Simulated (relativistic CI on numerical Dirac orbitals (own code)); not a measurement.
Method of calculation: Dirac-Coulomb-Breit CI, KLI orbitals optimised for each configuration, model QED (radiative potential, 1s self-energy scaled to tabulated hydrogen-like ionisation energies up to Z = 110 and extrapolated), unscaled Slater integrals (own radial code, finite nucleus).

The strongest absorption lines from the ground level of an ion, among the configurations computed and to levels below about 1390 eV (vacuum wavelength in Å, gf): 10.689 (0.54), 10.727 (0.35), 10.756 (0.13), 10.847 (0.078), 10.849 (0.066), 10.882 (0.12), 25.840 (2.4), 100.90 (0.3).

Question: Which ion is it?
A. Lv⁵³⁺
B. Rg⁵⁰⁺
C. Lv⁵⁵⁺
D. Sg⁴⁵⁺

Answer: C. Lv⁵⁵⁺ has 61 electrons and the ground level 4d10 4f14 5s 2S_1/2; the strongest line goes to 4d10 4f14 5p 2P°_3/2. The pattern of lines fixes the number of electrons, and along that sequence the line energies rise steadily with the charge (about as its square where n changes within one kind of shell, about linearly where n is kept but much faster in heavy ions where fine structure, which grows about as Z⁴, sets the gap, and irregularly where shells cross), which fixes Z. Configurations outside the model, such as inner-shell arrays, can give stronger lines. At this charge energies of transitions that change n are usually good to better than 1 %, and those within a shell (Δn = 0) to a few per cent.

LS names give the leading component of a level, which can be under half, so a name can repeat, a term be missing and a line seem to break the LS rules.

Cost: the run behind this took 1.3 s (wall time) on one thread (processor not recorded).
